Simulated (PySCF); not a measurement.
From one molecule to another.

First species: Ti(OiPr)Cl3, C₃H₇Cl₃OTi (singlet state).
SMILES: `CC(C)[O][Ti]([Cl])([Cl])[Cl]`

Second species: W(SeMe2)(CO)5, C₇H₆O₅SeW (singlet state).
Structure used (PBE0-D3(BJ)/def2-SVP), in Å, numbered top down from 1:
```xyz
20
C7H6O5SeW angstrom
W      0.6314   -0.0457   -1.1194
Se     0.4010    0.0129    1.5521
C     -0.8888   -1.3816    1.9619
C     -0.7738    1.5205    1.9052
H     -1.7737   -1.2721    1.3215
H     -1.1636   -1.3235    3.0236
H     -0.4003   -2.3423    1.7554
H     -1.6659    1.4543    1.2697
H     -1.0471    1.5279    2.9686
H     -0.2107    2.4298    1.6591
C      0.7990   -0.0926   -3.1137
O      0.8843   -0.1207   -4.2604
C      2.6885   -0.1080   -0.9418
O      3.8302   -0.1382   -0.8635
C     -1.4126    0.0206   -1.2541
O     -2.5596    0.0574   -1.2971
C      0.6981    2.0112   -1.1581
O      0.7278    3.1573   -1.1775
C      0.5684   -2.1036   -1.0784
O      0.5299   -3.2493   -1.0535
```

Levels: CAM-B3LYP/def2-SVPD for HOMO energy, LUMO energy, HOMO–LUMO gap and static isotropic polarisability; TDDFT CAM-B3LYP/def2-SVPD for lowest singlet excitation; TDA CAM-B3LYP/def2-SVPD for lowest triplet excitation (Tamm–Dancoff). Geometries: PBE0-D3(BJ)/def2-SVP. Each structure is a single optimised conformer of the isolated species (atoms past krypton carry core potentials, spin–orbit coupling is left out). Electronic properties by PySCF.

```tsv
property	column X	column Y
HOMO energy	-7.37 eV	-10.39 eV
LUMO energy	-0.97 eV	-2.05 eV
HOMO–LUMO gap	6.40 eV	8.34 eV
lowest singlet excitation	3.22 eV	4.57 eV
lowest triplet excitation (Tamm–Dancoff)	2.80 eV	4.36 eV
static isotropic polarisability	181.7 au	120.9 au
```

Problem. Which column belongs to which species?

Solution. Column X is the second species and column Y the first. The first has 15 atoms and 106 electrons, the second 20 and 196.

Problem. How does each property change from the first species to the second?

Solution. HOMO energy +3.02 eV; LUMO energy +1.08 eV; HOMO–LUMO gap -1.94 eV; lowest singlet excitation -1.35 eV; lowest triplet excitation (Tamm–Dancoff) -1.56 eV; static isotropic polarisability +60.8 au.

On the first: The 15 singlets span 4.57 to 5.63 eV, and their oscillator strengths add up to 0.10. The principal polarisabilities are 110.1, 119.8 and 132.8 au; their mean is the isotropic value.

On the second: S1 lies 3.18 eV below the HOMO–LUMO gap; its leading configuration is HOMO→LUMO, weight 0.84. The principal polarisabilities are 166.8, 185.1 and 193.3 au; their mean is the isotropic value. Atoms past krypton carry effective core potentials; spin–orbit coupling is left out.

Time and hardware: of two timed runs behind this (TDDFT CAM-B3LYP/def2-SVPD; inputs of 15 to 20 atoms), the shorter took 3.7 min of wall time and the longer 9.5 min, on 1 to 2 threads of Arm Neoverse V2 or Intel Xeon Platinum 8488C. The hosts were shared with other jobs.
